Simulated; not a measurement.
`[AlH2][CH2][SiH2]CCl` + `C[NH][AlH2]` → `C[N]([AlH2])[AlH2]` + `C[SiH2]CCl` at 600 K and 1 bar (ligand exchange at the Al–C bond).

Calculated with an electronic-structure code (gas phase, PBE0-D4/def2-TZVP geometries, no zero-point term in ΔE). CCSD(T)/CBS is the MP2 limit (def2-TZVPP, def2-QZVPP) plus CCSD(T) − MP2 in def2-TZVPP, frozen cores. One conformer a species, not always the lowest.

| species | CCSD(T)/CBS energy (Eh) | H − E (kJ/mol) | S (J/(mol·K)) |
| --- | --- | --- | --- |
| `[AlH2][CH2][SiH2]CCl` | -1071.79074 | 301.8 | 517.8 |
| `C[NH][AlH2]` | -338.38977 | 225.3 | 362.9 |
| `C[N]([AlH2])[AlH2]` | -581.02164 | 252.1 | 452.9 |
| `C[SiH2]CCl` | -829.18668 | 274.8 | 424.6 |

H − E and S are ideal-gas, rigid-rotor, harmonic terms from PBE0-D4/def2-TZVP, for one conformer and one mirror image of each species. 1 Eh = 2625.50 kJ/mol, R = 8.31446 J/(mol·K).

Problem. By hand: ΔE, ΔH, ΔS and ΔG.

Solution. ΔE = (-581.02164) + (-829.18668) − (-1071.79074) − (-338.38977) = -0.02781 Eh = -73.0 kJ/mol. Δ(H − E) = 252.1 + 274.8 − 301.8 − 225.3 = -0.2, so ΔH = -73.2 kJ/mol. ΔS = 452.9 + 424.6 − 517.8 − 362.9 = -3.2 J/(mol·K). ΔG = -73.2 − 600 × (-3.2)/1000 = -71.3 kJ/mol.

Problem. By hand: the equilibrium constant, and the temperature at which ΔG would vanish if ΔH and ΔS stayed fixed.

Solution. log₁₀ K = −ΔG/(RT ln 10) = 6.2. ΔG = 0 at ΔH/ΔS = 22875 K, far beyond where these terms or the molecules hold.

The number of gas molecules stays the same, so ΔS is small and ΔH decides. A doubt of 5 kJ/mol in ΔE shifts log₁₀ K by 0.4 here. Other conformers and mirror images would add mixing entropy, several J/(mol·K) or more a flexible species. Modes under 60 cm⁻¹, often nearly free rotors, make the harmonic entropy too high. These are equilibria of isolated gas molecules and say nothing of rates. Largest T1 diagnostic: 0.012 (customary marks: 0.02 for closed shells, 0.045 for open ones).

Wall-clock times of runs on species here (9 to 13 atoms): PBE0-D4/def2-TZVPP single point (4 runs), 2.3 to 12 s each; MP2/def2-QZVPP single point (4 runs), 12 to 83 s each; PBE0-D4/def2-TZVP relaxation (4 runs), 17 s to 2.6 min each; PBE0-D4/def2-TZVP vibrational analysis (4 runs), 86 s to 8.9 min each; CCSD(T)/def2-TZVPP single point (4 runs), 20 s to 9.6 min each. They ran on 2 to 4 threads of various AMD EPYC and Arm Neoverse processors (where recorded). Some hosts were shared with other jobs. The program was a development build.
